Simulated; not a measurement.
Values are calculated unless marked as measured or tabulated.
Species: Md. Configuration: [Rn] 5f13 7s1.5 6f0.5 (fractional occupations, a model configuration). Level of theory: Dirac Kohn-Sham, PBEsol, spin-unpolarised, spherical densities, point nucleus; open shells are shared between the two j in proportion to 2j + 1 (a radial shooting solver on a logarithmic mesh with Libxc functionals).

Radial electron density D(r) = 4 pi r^2 rho(r):

r (bohr),D(r) (e/bohr)
0.001873,77.83
0.00275,109.3
0.004005,140.8
0.00588,163.2
0.008564,164.5
0.01257,148.7
0.01831,146.6
0.02688,180.4
0.03947,198.5
0.05749,167.0
0.0844,183.6
0.1229,184.4
0.1805,129.8
0.2628,148.0
0.3859,76.44
0.562,53.38
0.8251,37.84
1.202,18.84
1.764,7.121
2.57,1.817
3.773,0.5591
5.495,0.1278
8.067,0.008316
11.75,0.001789
17.25,0.01140
25.12,0.02830
36.88,0.008996
53.72,0.0001284

D(r) has 5 maxima, at r = 0.00724, 0.0364, 0.104, 0.251, 27.2 bohr, and minima at 0.0157, 0.0643, 0.180, 10.6 bohr, inside which lie 2.13, 10.76, 30.26, 100.50 electrons.

The calculation behind this needed 0.57 s of wall time on one thread (processor not recorded).
